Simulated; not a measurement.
Reactions of `FB[SiH3]`.

Gas-phase electronic energies from the program, PBE0-D4/def2-TZVP geometries. CBS: MP2 limit from def2 TZ/QZ plus the TZ coupled-cluster correction, frozen cores. This one scheme is used for every species. Double bonds are as drawn, so ΔE can hold a change between cis and trans. Functionals use def2-TZVPP. For Ge outer-core shells are correlated without core-valence functions, which leaves a few kJ/mol of doubt a bond. Scalar relativity is left out up to krypton. One conformer a species, not always the lowest. Close contacts that the SMILES don't draw, and that count in the energies: N···B 1.92 Å in `B/C=N\BO`; N···B 1.97 Å in `B/C=N\BF`.

```json
{"reaction": "`FB[SiH3]` + `B/C=N\\BO` → `B/C=N\\BF` + `OB[SiH3]`", "r2SCAN-D4 (eV)": "-0.19", "CCSD(T)/CBS(def2) (eV)": "-0.19"}
{"reaction": "`FB[SiH3]` + `CN[SiH3]` → `CN([SiH3])B[SiH3]` + H–F", "r2SCAN-D4 (eV)": "-0.07", "CCSD(T)/CBS(def2) (eV)": "-0.17"}
{"reaction": "`FB[SiH3]` + `CB(O)CO` → `OCBF` + `CB(O)[SiH3]`", "r2SCAN-D4 (eV)": "-0.19", "CCSD(T)/CBS(def2) (eV)": "-0.16"}
{"reaction": "`FB[SiH3]` + `OCCN[SiH3]` → `OCCBF` + `[SiH3]N[SiH3]`", "r2SCAN-D4 (eV)": "-1.65", "CCSD(T)/CBS(def2) (eV)": "-1.68"}
{"reaction": "`FB[SiH3]` + `NCSCO` → `NC[SiH2]BF` + `OCS`", "r2SCAN-D4 (eV)": "0.05", "CCSD(T)/CBS(def2) (eV)": "-0.02"}
{"reaction": "`FB[SiH3]` + silanol → `FBO[SiH3]` + SiH₄", "r2SCAN-D4 (eV)": "-1.89", "CCSD(T)/CBS(def2) (eV)": "-1.88"}
{"reaction": "`FB[SiH3]` + `CBN[SiH3]` → `CBN([SiH3])[SiH3]` + `BF`", "r2SCAN-D4 (eV)": "-0.58", "CCSD(T)/CBS(def2) (eV)": "-0.69"}
{"reaction": "`FB[SiH3]` + `O[CH2][GeH3]` → `FB[CH2][GeH3]` + silanol", "r2SCAN-D4 (eV)": "-2.58", "CCSD(T)/CBS(def2) (eV)": "-2.61"}
{"reaction": "`FB[SiH3]` + `C[SiH](F)[ZnH]` → `C[SiH](F)B[SiH3]` + `[F][ZnH]`", "r2SCAN-D4 (eV)": "0.68", "CCSD(T)/CBS(def2) (eV)": "0.64"}
{"reaction": "`FB[SiH3]` + `C=C=C[SiH3]` → `C=C=C([SiH3])BF` + SiH₄", "r2SCAN-D4 (eV)": "-0.78", "CCSD(T)/CBS(def2) (eV)": "-0.76"}
```

Largest T1 diagnostic: 0.018, for `[F][ZnH]`.

Wall times of runs on species here (2 to 15 atoms): PBE0-D4/def2-TZVPP single point (29 runs), 0.15 to 9.5 s each on 2 to 4 threads, plus one NVIDIA H100 GPU for one of the runs; PBE0-D4/def2-TZVP vibrational analysis (21 runs), 1.2 s to 3.7 min each on 2 to 4 threads, plus one NVIDIA H100 GPU for one of the runs. They ran on various AMD EPYC, Arm Neoverse and Intel Xeon processors (where recorded). Some hosts and some GPUs were shared, and the program was a development build.
